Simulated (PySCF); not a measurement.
The scaffold ethyl-X carries different groups X. Gas-phase values, no solvent. One relaxed conformer stands for each flexible species; it need not be the lowest. Strings in code marks are SMILES.

All values below come from B3LYP-D3(BJ)/def2-TZVP run with PySCF. All candidates: neutral, multiplicity 1. B3LYP has the VWN-RPA correlation part, as in Gaussian. Excitations are Tamm–Dancoff values on a coarser integration grid. The basis has no diffuse functions, so Rydberg states are missing or too high.

```json
{
 "S1 excitation (TDA)": "4.51 eV",
 "T1 excitation (TDA)": "3.92 eV",
 "HOMO": "-6.94 eV"
}
```

Question: Name which member has these values.
A) `CCC(C)=O` (C–C–C–O torsion 7°)
B) `CCC(=O)O` (C–C–C–O torsion 0°, O–C–O–H torsion 0°)
C) `CC[SeH]` (C–C–Se–H torsion 63°)
D) `CCBr`

Answer: A, `CCC(C)=O` (C–C–C–O torsion 7°). The others give `CCC(=O)O` (C–C–C–O torsion 0°, O–C–O–H torsion 0°): 5.93 eV, 5.39 eV, -7.86 eV; `CCBr`: 6.06 eV, 5.37 eV, -7.58 eV; `CC[SeH]` (C–C–Se–H torsion 63°): 4.81 eV, 4.33 eV, -6.24 eV
